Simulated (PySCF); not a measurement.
W(CO)6, C6O6W (singlet state).
Bonds: W1–C2, W1–C4, W1–C6, W1–C8, W1–C10, W1–C12, C2–O3, C4–O5, C6–O7, C8–O9, C10–O11, C12–O13.

Computed by this run: PySCF 2.14.0, PBE0-D3(BJ)/def2-SVP geometry optimisation, gas phase, def2 core potentials past Kr; density fitting, grid level 1; the optimiser is geomeTRIC in internal coordinates, started from a GFN2-xTB structure with every atom displaced at random (about 0.03 Å).

Step 0: E = -20297.7947 eV
```
atom  x, y, z in Å  |  force x, y, z in eV/Å
W1      0.0617   -0.0772    0.0122   -1.659   4.624  -1.106
C2     -0.0273   -0.0167    2.0035    0.150  -0.605  -1.138
O3     -0.0787   -0.0115    3.1210   -0.148   0.228   3.113
C4      0.1095    0.0104   -2.0212   -0.696  -0.791  -3.364
O5      0.0074   -0.0121   -3.1789    0.472   0.333   2.291
C6      1.9993    0.0229   -0.0012    6.304  -0.813   0.442
O7      3.1765    0.0075    0.0083   -3.183   0.389  -0.155
C8     -1.9636    0.0072   -0.0229   -6.152  -0.819   0.599
O9     -3.1521    0.0013    0.0461    4.838   0.309  -0.475
C10    -0.0177    2.0026    0.0330    0.221   0.236  -0.114
O11    -0.0439    3.1378    0.0320   -0.089   0.391   0.058
C12     0.0282   -2.0077    0.0187    0.173   0.712  -0.139
O13    -0.0687   -3.1166   -0.0283   -0.230  -4.194  -0.012
```

Task: Estimate the geometry and energy of step 1. (The exact step hangs on the optimiser's Hessian estimate; all steps are aligned on step 0, rigid shifts and turns removed.)

Result: E = -20298.6983 eV, largest force 1.341 eV/Å
```
atom  x, y, z in Å  |  force x, y, z in eV/Å
W1      0.0373   -0.0353   -0.0048   -0.260   1.314  -0.065
C2      0.0263   -0.0362    2.0658   -0.164  -0.124  -0.517
O3      0.0183   -0.0382    3.2033    0.038   0.042   0.535
C4      0.0297    0.0257   -2.0832   -0.238  -0.370  -0.297
O5     -0.0654    0.0271   -3.2242    0.199   0.128   0.376
C6      2.0868    0.0050    0.0689    1.281  -0.273  -0.033
O7      3.2378    0.0010    0.1095   -1.001   0.117  -0.023
C8     -2.0416    0.0100   -0.0658   -0.801  -0.340   0.325
O9     -3.1904    0.0216   -0.0400    0.868   0.097  -0.156
C10    -0.0282    2.0723   -0.0054    0.184  -0.660  -0.010
O11    -0.0567    3.2101   -0.0104   -0.057   0.247   0.019
C12     0.0232   -2.0893    0.0142   -0.126   0.298  -0.245
O13    -0.0466   -3.2259   -0.0057    0.075  -0.476   0.092
```

The energy changes by -0.9036 eV. The first-order estimate −F·Δx gives -1.7025 eV and the mean of the old and new forces, exact on a quadratic surface, -0.9308 eV. The step makes an angle of 69° with the force vector and moves no atom by more than 0.130 Å.

The cost below is that of the whole optimisation. On Intel Xeon 6975P-C, one thread, shared host, this took 2.7 min wall and 0.96 GiB of memory at its peak.
